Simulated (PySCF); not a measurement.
Compound: C2H6GeS2.
Geometry (PBE0-D3(BJ)/def2-SVP, Å), atoms numbered from 1 in this order:
```xyz
11
C2H6GeS2 angstrom
C     -0.8462   -0.9648   -0.1334
C     -1.1610    0.4139    0.4115
S      0.2798    1.1914    1.2285
Ge     1.7800    0.4912   -0.2621
S      0.4862   -0.9314   -1.3867
H     -0.5805   -1.6555    0.6813
H     -1.7251   -1.3727   -0.6576
H     -1.9319    0.3419    1.1952
H     -1.5397    1.0713   -0.3856
H      2.9612   -0.1616    0.4784
H      2.2881    1.5816   -1.2215
```

NICS is the negative of the GIAO shielding at a point without a nucleus: at the ring centre (0) and 1 Å above and below it (1); zz is the component along the ring normal. Level: GIAO PBE0/pcSseg-1 (PySCF, non-relativistic, gas phase) on the PBE0-D3(BJ)/def2-SVP geometry, one conformer. Spin–orbit coupling is left out although an atom past zinc is present.

Ring bond lengths (Å), with Mayer bond orders in brackets: C1–C2 1.515 (1.00), C2–S3 1.830 (0.99), S3–Ge4 2.228 (1.01), Ge4–S5 2.228 (1.01), S5–C1 1.830 (0.99).

Q: What do the NICS probes read (ppm)?

A: 
```csv
ring,type,NICS(0),"NICS(1), two faces","NICS(1)zz, two faces",rms pucker (Å),"centre to ring atoms, mean (Å)"
C1–C2–S3–Ge4–S5,5-membered ring with Ge and 2 S; formal bonds all single,-10.5,-5.8 / -5.8,-4.5 / -4.5,0.23,1.59
```

Q: What do they say, and how far can they be read as aromaticity?

A: 
- C1–C2–S3–Ge4–S5: mean NICS(1)zz -4.5 ppm, shielded. C1, C2, Ge4 have four or more neighbours, and the NICS criterion for π rings isn't applied.

Q: What is the mean of the two in-plane components of NICS at the second NICS(1) probe listed for ring C1–C2–S3–Ge4–S5, 1 Å off the ring?

A: The isotropic value is a third of the trace: (3 × -5.8 − (-4.5))/2 = -6.4 ppm.

Q: Give the inner angles of the rings and the Hirshfeld charges of the ring atoms.

A: 
- C1–C2–S3–Ge4–S5: C1 112.4° (-0.073 e), C2 112.6° (-0.073 e), S3 95.6° (-0.105 e), Ge4 98.5° (+0.295 e), S5 95.1° (-0.104 e); sum 514.1° against 540° for a flat convex ring.

Q: How shielded are the nuclei of the rings and their hydrogens (means over atoms taken as equivalent)?

A: 
```json
{"atoms": "C1 (×2)", "environment": "sp3 carbon bound to sulfur", "σ isotropic (ppm)": "142.6", "principal values of the symmetric part, first atom (ppm)": "108.2, 153.8, 165.7"}
{"atoms": "S3 (×2)", "environment": "sulfur bonded to C and Ge", "σ isotropic (ppm)": "623.1", "principal values of the symmetric part, first atom (ppm)": "458.9, 564.8, 849.6"}
{"atoms": "Ge4", "environment": "germanium bonded to 2 S and 2 H", "σ isotropic (ppm)": "1319.0", "principal values of the symmetric part, first atom (ppm)": "1190.7, 1314.4, 1451.7"}
{"atoms": "H6 (×4)", "environment": "methylene hydrogen", "σ isotropic (ppm)": "28.60", "principal values of the symmetric part, first atom (ppm)": "22.7, 26.4, 37.6"}
{"atoms": "H10 (×2)", "environment": "Ge–H hydrogen", "σ isotropic (ppm)": "25.64", "principal values of the symmetric part, first atom (ppm)": "18.9, 19.6, 38.5"}
```

Q: How do the values depend on the level or the medium?

A: 
```tsv
level	NICS(0), C1–C2–S3–Ge4–S5	mean NICS(1)zz, C1–C2–S3–Ge4–S5
PBE0/pcSseg-1, gas	-10.5	-4.5
wB97X-D/pcSseg-2, gas	-9.6	-3.5
```

The geometry is the same throughout.

Wall times with 11 atoms in the input: PBE0/pcSseg-1 NMR shielding, 20 s; wB97X-D/pcSseg-2 NMR shielding, 86 s. They ran on one thread (processor not recorded). Each time covers all that its run computed.
